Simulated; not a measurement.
The input:
Input:
```yaml
crystal:
  periodic: [false, false, false]
  atoms:
    - {symbol: C, position_ang: [0.87874214, -0.57746196, 0.01178248]}
    - {symbol: C, position_ang: [2.36128716, -0.21090347, 0.01892378]}
    - {symbol: C, position_ang: [0.05260727, 0.70987802, 0.08469850]}
    - {symbol: H, position_ang: [0.66331677, -1.19415500, 0.89661526]}
    - {symbol: H, position_ang: [0.68416168, -1.22068093, -0.87379508]}
    - {symbol: H, position_ang: [2.99566787, -1.10167485, 0.03968092]}
    - {symbol: Cl, position_ang: [-1.73162036, 0.11908892, 0.00897987]}
    - {symbol: H, position_ang: [2.61173789, 0.36877995, -0.87023935]}
    - {symbol: H, position_ang: [2.58650261, 0.40082008, 0.89158272]}
    - {symbol: H, position_ang: [0.14033970, 1.19332350, -0.92893097]}
basis:
  gaussian:
    orbitals: def2-SVP
total_charge: -1
magnetization: {spin_polarized: false}
correlation: {method: ccsd_t, diis_vectors: 4}
```

Task: Predict the total energy from CCSD(T)/def2-SVP.

Result: -1153.838457 Ry

Task: Predict the coupled-cluster correlation energy (without the perturbative part) from CCSD(T)/def2-SVP.

Result: -0.6197 Eh

Task: What number of basis functions does CCSD(T)/def2-SVP give?

Result: 90

Task: Give the MP2 correlation energy at the level CCSD(T)/def2-SVP.

Result: -0.5670 Eh

Task: What T1 diagnostic does CCSD(T)/def2-SVP give?

Result: 0.010

A gas-phase anion may not be bound at this level; its values then depend on the basis.
